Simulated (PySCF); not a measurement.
dimethylamine (C$_{2}$H$_{7}$N), singlet, at a GFN2-xTB geometry; DF-MP2/cc-pVDZ (PySCF).

This input is right and runs as meant.

Input for PySCF:
```python
from pyscf import gto, scf, mp

mol = gto.Mole()
mol.atom = '''
    C    -0.035698   -0.198129    1.208851
    N    -0.011543    0.580847   -0.011457
    C    -0.031279   -0.245558   -1.200238
    H     0.794952   -0.917191    1.288671
    H     0.001605    0.476314    2.062425
    H    -0.972338   -0.755371    1.245980
    H     0.817452    1.168720   -0.021510
    H     0.799606   -0.967144   -1.248648
    H     0.009203    0.394768   -2.079554
    H    -0.967817   -0.803897   -1.218841
'''
mol.basis = 'cc-pvdz'
mol.charge = 0
mol.spin = 0
mol.verbose = 4
mol.build()

mf = scf.RHF(mol)
mf = mf.density_fit(auxbasis='def2-universal-jkfit')
mf.kernel()

pt = mp.MP2(mf, frozen=3)
pt.kernel()
print('E(MP2) = %.10f' % pt.e_tot)
```

It converges to -134.71780 Eh.

Edit:
```diff
 pt.kernel()
-print('E(MP2) = %.10f' % pt.e_tot)
+print('E(MP2) = %.10f' % pt.e_corr)
```

Question: What does the program do after this edit?

Answer: pt.e_corr was printed as the total energy. The run ends without an error and prints the correlation energy, -0.46671 Eh, under the name of the total, which is -134.71780 Eh.

Edit:
```diff
-pt = mp.MP2(mf, frozen=3)
+pt = mp.MP2(mf)
 pt.kernel()
```

Question: Predict the outcome of the edited job.

Answer: frozen was left out, so core electrons are correlated in a valence basis. The run ends without an error, but with the wrong result: -134.72584 Eh against -134.71780 Eh for the correct input (-5.05 kcal/mol). Signs: MP2 correlation energy -0.4748 Eh in place of -0.4667 Eh.

Edit:
```diff
-pt = mp.MP2(mf, frozen=3)
-pt.kernel()
+pt = mp.MP2(mf)
+pt.kernel(3)
 print('E(MP2) = %.10f' % pt.e_tot)
```

Question: What happens when this is run?

Answer: The core count was passed to kernel() in place of the constructor. The run ends without an error, but with the wrong result: -134.72584 Eh against -134.71780 Eh for the correct input (-5.05 kcal/mol). Signs: MP2 correlation energy -0.4748 Eh in place of -0.4667 Eh.

Edit:
```diff
-pt = mp.MP2(mf, frozen=3)
+pt = mp.MP2(mf, frozen=[1, 2, 3])
 pt.kernel()
```

Question: Predict the outcome of the edited job.

Answer: The frozen orbitals were listed from 1, but PySCF counts from 0. The run ends without an error, but with the wrong result: -134.66238 Eh against -134.71780 Eh for the correct input (34.78 kcal/mol). Signs: MP2 correlation energy -0.4113 Eh in place of -0.4667 Eh.
